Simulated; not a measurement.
Species: Th+. Configuration: [Rn] 6d1 7s2 (the NIST ground configuration).

Calculated with a radial shooting solver on a logarithmic mesh with Libxc functionals: scalar-relativistic Kohn-Sham, PBEsol, spin-polarised, spherical densities, finite nucleus; open shells are filled with parallel spins first (spin-orbit coupling, left out, can overturn this in heavy ions); Fermi nuclear charge, rms radius 5.7848 fm.

Energy parts (hartree):
part                       energy
total                 -26426.6938
kinetic                30765.9418
electron-nucleus      -66594.1526
Hartree                 9848.0344
exchange-correlation    -446.5175

Orbitals (lengths in bohr, moments of r in powers of bohr; <r^-3> diverges for s and p1/2):
| orbital | occ. | eigenvalue (hartree) | <r^2> | <r^4> | <r^-3> | <1/r> |
|---|---|---|---|---|---|---|
| 1s down | 1 | -4038.087 | 0.0002787 | 2.204e-07 | - | 117.9 |
| 1s up | 1 | -4038.087 | 0.0002787 | 2.204e-07 | - | 117.9 |
| 2s up | 1 | -749.1429 | 0.004176 | 0.00003050 | - | 27.77 |
| 2s down | 1 | -749.1424 | 0.004176 | 0.00003050 | - | 27.77 |
| 2p up | 3 | -627.5272 | 0.003690 | 0.00002715 | 43260 | 23.48 |
| 2p down | 3 | -627.5267 | 0.003690 | 0.00002715 | 43260 | 23.48 |
| 3s up | 1 | -187.9765 | 0.02675 | 0.001078 | - | 10.26 |
| 3s down | 1 | -187.9763 | 0.02675 | 0.001078 | - | 10.26 |
| 3p up | 3 | -153.9998 | 0.02844 | 0.001265 | 10400 | 9.043 |
| 3p down | 3 | -153.9995 | 0.02844 | 0.001265 | 10400 | 9.043 |
| 3d up | 5 | -123.3926 | 0.02364 | 0.0009745 | 1179 | 8.412 |
| 3d down | 5 | -123.3922 | 0.02364 | 0.0009745 | 1179 | 8.412 |
| 4s up | 1 | -47.45322 | 0.1243 | 0.02211 | - | 4.468 |
| 4s down | 1 | -47.45271 | 0.1243 | 0.02211 | - | 4.468 |
| 4p up | 3 | -36.33644 | 0.1443 | 0.03042 | 2701 | 3.953 |
| 4p down | 3 | -36.33595 | 0.1443 | 0.03042 | 2701 | 3.953 |
| 4d up | 5 | -24.77160 | 0.1582 | 0.03865 | 277.6 | 3.570 |
| 4d down | 5 | -24.77102 | 0.1582 | 0.03865 | 277.6 | 3.570 |
| 4f up | 7 | -12.38671 | 0.1610 | 0.04686 | 61.17 | 3.221 |
| 4f down | 7 | -12.38607 | 0.1610 | 0.04685 | 61.17 | 3.221 |
| 5s up | 1 | -10.67254 | 0.5435 | 0.4148 | - | 1.995 |
| 5s down | 1 | -10.67076 | 0.5435 | 0.4149 | - | 1.995 |
| 5p up | 3 | -7.27925 | 0.6910 | 0.6834 | 619.6 | 1.726 |
| 5p down | 3 | -7.27761 | 0.6910 | 0.6833 | 619.6 | 1.725 |
| 5d up | 5 | -3.61768 | 0.9797 | 1.456 | 51.06 | 1.421 |
| 5d down | 5 | -3.61612 | 0.9792 | 1.453 | 51.06 | 1.421 |
| 6s up | 1 | -1.96353 | 2.620 | 9.787 | - | 0.8577 |
| 6s down | 1 | -1.95576 | 2.605 | 9.663 | - | 0.8604 |
| 6p up | 3 | -1.13279 | 3.903 | 22.44 | 104.4 | 0.6921 |
| 6p down | 3 | -1.11860 | 3.871 | 22.10 | 105.9 | 0.6957 |
| 7s up | 1 | -0.37974 | 15.08 | 327.0 | - | 0.3423 |
| 7s down | 1 | -0.36353 | 15.50 | 347.1 | - | 0.3370 |
| 6d up | 1 | -0.36065 | 9.228 | 138.8 | 4.764 | 0.4483 |
| 6d down | 0 | -0.34055 | 9.411 | 146.7 | 4.752 | 0.4464 |

The highest occupied level is 6d up at -9.814 eV. Spin moment in Bohr magnetons: 1. The electron density at the nucleus is 5.72e+06 e/bohr^3 (large components only). Summed over all electrons, <r^2> = 88.83 bohr^2, which gives a Langevin (diamagnetic) susceptibility term of -70.4 x 10^-6 cm^3/mol. For comparison, the ionisation energy in NIST's Atomic Spectra Database is 12.1 eV (measured). In exact Kohn-Sham theory the highest level is minus the ionisation energy, but local and semilocal functionals leave it too shallow, through self-interaction and a potential that decays too fast; potentials with the right tail come closer. The spin density at the nucleus is -0.912 e/bohr^3 (1s 0.004, 2s -0.294, 3s -0.013, 4s 0.214, 5s -0.052, 6s -8.745, 7s 7.972). The density falls to 0.001 e/bohr^3 at r = 5.08 bohr.

The run behind this took 0.55 s of wall time on one thread (processor not recorded).
